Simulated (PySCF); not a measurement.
A PySCF script (with the pyscf-properties extension) for the NMR shieldings of `[SiH3]N(B(NC)[SiH3])[SiH3]`, CH₁₃BN₂Si₃, on a GFN2-xTB geometry:

```python
import basis_set_exchange as bse
import numpy as np
from pyscf import gto, dft
from pyscf.prop import nmr

atoms = """
C    -2.551946    0.508617   -1.003398
N    -1.116520    0.372986   -0.933728
B    -0.313644    0.010176    0.145802
Si   -1.105288   -0.386389    1.897387
N     1.118268   -0.088894   -0.097219
Si    2.294540    0.349918    1.110996
Si    1.728090   -0.604601   -1.645008
H    -2.832737    1.523234   -1.303127
H    -2.989080    0.302006   -0.029176
H    -2.976136   -0.190803   -1.731097
H    -0.676302    0.582356   -1.820257
H    -0.213924   -1.027904    2.878786
H    -1.648408    0.788145    2.612658
H    -2.264942   -1.305535    1.845323
H     3.308392    1.194570    0.469129
H     1.618589    1.113301    2.158385
H     2.928460   -0.857285    1.651370
H     0.735383   -1.494915   -2.253781
H     1.970603    0.546194   -2.530381
H     2.981454   -1.324498   -1.425699
"""
names = dict.fromkeys(["C", "N", "B", "Si", "H"], "pcSseg-1")
basis = {el: gto.basis.parse(bse.get_basis(n, elements=[el], fmt="nwchem")) for el, n in names.items()}
mol = gto.M(atom=atoms, basis=basis, charge=0, verbose=0)
mf = dft.RKS(mol, xc="PBE0")
mf.grids.level = 2
mf.grids.alignment = dft.numint.BLKSIZE   # the property module wants whole blocks of grid points
mf.conv_tol = 1e-9
mf.kernel()

calc = nmr.RKS(mf)   # GIAO
C = mf.mo_coeff
Co = C[:, mf.mo_occ > 0]
resp = mf.gen_response(singlet=True, hermi=2)
def vind(x):   # induced exchange potential for any number of trial vectors
    d = np.einsum("pi,xij,qj->xpq", C, 2 * x.reshape(-1, C.shape[1], Co.shape[1]), Co, optimize=True)
    return np.einsum("xpq,pi,qj->xij", resp(d - d.transpose(0, 2, 1)), C, Co, optimize=True).ravel()
mo1, _ = nmr.rhf.solve_mo1(calc, with_cphf=vind)
sigma = calc.kernel(mo1)
for i, s in enumerate(sigma):   # ppm
    w = np.linalg.eigvalsh((s + s.T) / 2)
    print("%2d %-2s iso %8.1f  s11 %8.1f  s22 %8.1f  s33 %8.1f" % (i, mol.atom_pure_symbol(i), w.mean(), *w))
```

Q: What does it print?

A: 
```
 0 C  iso    151.4  s11    131.0  s22    139.3  s33    183.9
 1 N  iso    141.5  s11     40.4  s22    191.1  s33    193.1
 2 B  iso     66.0  s11     43.7  s22     52.6  s33    101.6
 3 Si iso    475.2  s11    446.9  s22    481.6  s33    497.0
 4 N  iso    224.0  s11    153.0  s22    250.5  s33    268.7
 5 Si iso    400.9  s11    368.9  s22    374.4  s33    459.5
 6 Si iso    408.4  s11    367.8  s22    383.7  s33    473.6
 7 H  iso     28.7  s11     24.0  s22     26.5  s33     35.6
 8 H  iso     28.7  s11     23.9  s22     29.9  s33     32.1
 9 H  iso     28.6  s11     23.7  s22     26.6  s33     35.5
10 H  iso     28.1  s11     20.8  s22     30.0  s33     33.5
11 H  iso     28.3  s11     24.4  s22     27.4  s33     33.2
12 H  iso     28.1  s11     25.2  s22     25.7  s33     33.4
13 H  iso     28.2  s11     24.5  s22     26.7  s33     33.3
14 H  iso     27.1  s11     23.5  s22     25.5  s33     32.3
15 H  iso     27.0  s11     23.1  s22     27.0  s33     30.9
16 H  iso     26.9  s11     23.6  s22     24.5  s33     32.6
17 H  iso     27.0  s11     23.6  s22     26.2  s33     31.3
18 H  iso     26.9  s11     23.6  s22     24.6  s33     32.7
19 H  iso     27.1  s11     23.5  s22     25.6  s33     32.2
```

These numbers come from an equivalent density-fitted implementation of the same equations, which agrees with the script to about 0.01 ppm for H and up to a few tenths of a ppm for heavy atoms, so last digits may differ.

Size and cost of the density-fitted run: 205 basis functions, 43 s wall time on 1 thread of an Arm Neoverse V2, shared host; peak memory 0.92 GiB.
